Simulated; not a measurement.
A nudged elastic band was laid between two geometries of BFH6OSi (10 atoms, charge 0, multiplicity 1).

Level of theory: RKS PBE0-D4/6-31G*.

* movable images: 5
* climbing image: yes
* spring: 5.0 eV/Å²
* optimiser: quadratic models (default)
* start path: through a guess of the saddle point
* force threshold: 0.05 eV/Å
* iteration limit: 60
* end points: relaxed

First end point:

```xyz
10
Properties=species:S:1:pos:R:3
B -0.143 -0.073 0.158
F -0.627 0.077 1.435
H 0.843 0.568 -0.110
H -0.989 -0.215 -0.707
O 0.465 -1.674 0.198
Si -0.748 -2.840 -0.163
H -0.200 -4.129 0.337
H -2.013 -2.513 0.529
H -0.884 -2.851 -1.633
H 0.949 -1.797 1.029
```

Last end point:

```xyz
10
Properties=species:S:1:pos:R:3
B 0.083 -0.147 -0.759
F 0.180 -1.695 2.677
H 0.631 0.844 -0.367
H -0.291 -0.278 -1.894
O -0.117 -1.147 0.139
Si -0.871 -2.653 -0.097
H 0.093 -3.708 0.288
H -2.088 -2.697 0.744
H -1.223 -2.763 -1.537
H 0.257 -1.203 1.877
```

Task: Which bonds break or form, and what moves?

Result: Bonds broken: B1–F2, O5–H10. Bonds formed: F2–H10. BFH6OSi becomes BH5OSi + FH.

Task: What energy profile does the band end with?

Result: The forces met the threshold. The highest image is number 2 of 0 to 6, 18.1 kcal/mol above the first end and 9.7 kcal/mol above the last; the last end lies 8.4 kcal/mol above the first. A vibrational analysis at the climbing image gives one clearly imaginary mode, 832i cm⁻¹: a first-order saddle point. The orbitals stay closed-shell, which can raise the energy where a bond breaks towards radicals; this wasn't checked here.

```json
{"image": "0", "path coordinate (Å)": "0.00", "energy (kcal/mol)": "0.0", "B1–F2 (Å)": "1.37", "O5–H10 (Å)": "0.97", "F2–H10 (Å)": "2.48"}
{"image": "1", "path coordinate (Å)": "0.95", "energy (kcal/mol)": "0.4", "B1–F2 (Å)": "1.38", "O5–H10 (Å)": "0.97", "F2–H10 (Å)": "2.19"}
{"image": "2", "path coordinate (Å)": "1.90", "energy (kcal/mol)": "18.1", "B1–F2 (Å)": "1.63", "O5–H10 (Å)": "1.30", "F2–H10 (Å)": "1.10"}
{"image": "3", "path coordinate (Å)": "2.85", "energy (kcal/mol)": "11.4", "B1–F2 (Å)": "2.41", "O5–H10 (Å)": "1.97", "F2–H10 (Å)": "0.94"}
{"image": "4", "path coordinate (Å)": "3.81", "energy (kcal/mol)": "10.3", "B1–F2 (Å)": "3.02", "O5–H10 (Å)": "1.84", "F2–H10 (Å)": "0.94"}
{"image": "5", "path coordinate (Å)": "4.77", "energy (kcal/mol)": "9.2", "B1–F2 (Å)": "3.53", "O5–H10 (Å)": "1.76", "F2–H10 (Å)": "0.94"}
{"image": "6", "path coordinate (Å)": "5.73", "energy (kcal/mol)": "8.4", "B1–F2 (Å)": "3.77", "O5–H10 (Å)": "1.78", "F2–H10 (Å)": "0.94"}
```

Task: What is the geometry of the highest image?

Result: 
```xyz
10
Properties=species:S:1:pos:R:3:forces:R:3
B -0.033 -0.216 0.006 0.00 0.00 0.00
F 0.094 -0.030 1.623 0.00 0.00 0.00
H 0.862 0.397 -0.497 0.00 0.00 0.00
H -1.175 -0.006 -0.302 0.00 0.00 0.00
O 0.291 -1.672 0.241 0.00 0.00 0.00
Si -0.715 -2.933 -0.251 0.00 0.00 0.00
H -0.120 -4.183 0.283 0.00 0.00 0.00
H -2.086 -2.745 0.293 0.00 0.00 0.00
H -0.750 -2.963 -1.733 0.00 0.00 0.00
H 0.286 -1.095 1.409 0.00 0.00 0.00
```

Task: What are the harmonic wavenumbers there?

Result: 832i, 82, 115, 187, 544, 668, 709, 738, 822, 876, 913, 949, 956, 973, 1012, 1067, 1226, 1283, 2074, 2274, 2294, 2301, 2599, 2702 cm⁻¹.

The run took 3.3 min on 1 thread of Intel(R) Xeon(R) Platinum 8488C (Sapphire Rapids), with other jobs on the host, peak memory 0.17 GiB.
